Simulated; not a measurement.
Calculated with an electronic-structure code (gas phase, PBE0-D4/def2-TZVP geometries, no zero-point term in ΔE). CCSD(T)/CBS adds triple-zeta CCSD(T) − MP2 to the extrapolated MP2 energy (def2 sets, frozen cores). This one scheme is used for every species. DFT in def2-TZVPP. def2 core potentials past Kr. For Sn outer-core shells are correlated without core-valence functions, which leaves a few kJ/mol of doubt a bond. One conformer a species, not always the lowest.

Reaction (ligand exchange at the Sn–C bond): `O=[CH][SnH2][OH]` + NH₃ → `[NH2][SnH2][OH]` + `C=O`

```
           species  RPA@PBE/def2-TZVPP energy (Eh)
`O=[CH][SnH2][OH]`                      -404.71827
               NH₃                       -56.59828
 `[NH2][SnH2][OH]`                      -346.80641
             `C=O`                      -114.51851
```

Task: Work out ΔE.

Result: ΔE = (-346.80641) + (-114.51851) − (-404.71827) − (-56.59828) = -0.00837 Eh = -0.23 eV. CCSD(T)/CBS gives -0.23 eV.

Largest T1 diagnostic among the species: 0.016.

Leaving LDA and LC-ωPBE aside and taking each functional with its dispersion term where it has one, the values, not all of them listed here, spread over 0.15 eV, from BHLYP-D4 to PBE-D4. LDA lies +0.03 eV from PBE without D4. From r2SCAN to r2SCAN0 (25 % exact exchange), in def2-TZVPP and without D4, ΔE moves by −0.05 eV.

Wall-clock times of runs on species here (4 to 8 atoms): PBE0-D4/def2-TZVPP single point (4 runs), 0.35 to 3.4 s each; PBE0-D4/def2-TZVP vibrational analysis (4 runs), 4 s to 2.3 min each. They ran on 2 threads of various AMD EPYC and Arm Neoverse processors (where recorded). Some hosts were shared, and the program was a development build.
